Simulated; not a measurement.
Reactions of C2H4FNO2Si (`CO[SiH](F)N=C=O`).

Calculated with an electronic-structure code (gas phase, PBE0-D4/def2-TZVP geometries, no zero-point term in ΔE). CBS: MP2 limit from def2 TZ/QZ plus the TZ coupled-cluster correction, frozen cores. This one scheme is used for every species, atoms too. No spin–orbit coupling; open shells (•) take unrestricted orbitals. Spin–orbit coupling would lower the free atoms: a little for C, F, O, Si. Elements past krypton have def2 core potentials. Bonds to Ga, Zr are less sure, by a few kJ/mol each and by 10 to 20 or more in all where they break to atoms, as the def2 sets lack core-valence functions. Scalar relativity is left out up to krypton. Each species was taken in one conformer, which may not be the lowest.

Task: Order these by ΔE at CCSD(T)/CBS, lowest first. (Estimate.)
A. `CO[SiH](F)N=C=O` + CH₃NH₂ → `CN[SiH](F)OC` + `N=C=O`
B. `CO[SiH](F)N=C=O` + `[Cl][GaH2]` → `CO[SiH2]F` + `O=C=[N][GaH][Cl]`
C. `CO[SiH](F)N=C=O` + `[F][Zr]([F])([F])[SH]` → `CO[SiH](F)S` + `O=C=[N][Zr]([F])([F])[F]`
D. `CO[SiH](F)N=C=O` + `CNBF` → `CN[SiH](F)OC` + `O=C=NBF`
E. `CO[SiH](F)N=C=O` + H₂ → `CO[SiH2]F` + `N=C=O`
F. `CO[SiH](F)N=C=O` + `O[SiH3]` → `CO[SiH](F)O[SiH3]` + `N=C=O`
G. `CO[SiH](F)N=C=O` → 2 C• + F• + 4 H• + N• + 2 O• + Si•

Result: F (-29.1 kJ/mol), C (+5.8 kJ/mol), B (+24.2 kJ/mol), A (+35.0 kJ/mol), D (+63.1 kJ/mol), E (+93.2 kJ/mol), G (+4831.2 kJ/mol).

Largest T1 diagnostic: 0.018, for `O=C=[N][Zr]([F])([F])[F]`.

Wall-clock times of runs on species here: PBE0-D4/def2-TZVP vibrational analysis (13 runs), 0.15 s to 4.2 min each. They ran on 2 to 4 threads of various AMD EPYC, Arm Neoverse and Intel Xeon processors (where recorded), plus one NVIDIA H100 GPU for one of the runs. Some shared hosts and GPUs; development build.
